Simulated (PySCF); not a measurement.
Ga(Cp) (C5H5Ga), SMILES [Ga+].c1cc[cH-]c1 (of its parts, which are bonded in the computed structure), neutral, multiplicity 1.

Coordinates come from a TPSSh-D3(BJ)/def2-SVP optimisation. The isomer is the one that the SMILES or the coordinates give; other isomers of the formula were not compared.

Method: C-PCM-PBE0/def2-SVP run with PySCF 2.14.0.

The values are the electrostatic part of the solvation free energy, E(continuum) − E(gas) at the gas-phase geometry, in a cavity of scaled van der Waals radii (PySCF's table); cavitation and dispersion terms are not included. A continuum can't describe solvent molecules that bind to the metal. In vacuum the orbital gap is 6.94 eV. The dipole moment in vacuum is 0.03 D.

Question: Estimate the values in water (ε = 78.36), tetrahydrofuran (ε = 7.43), n-hexane (ε = 1.88). (The exact figures need the calculation; the answer reports its results.)

Answer: 
```csv
solvent,ε,ΔG(elec) (kcal/mol),dipole (D),gap (eV)
water,78.36,-2.1,0.10,6.97
tetrahydrofuran,7.43,-1.8,0.08,6.97
n-hexane,1.88,-0.9,0.02,6.95
```
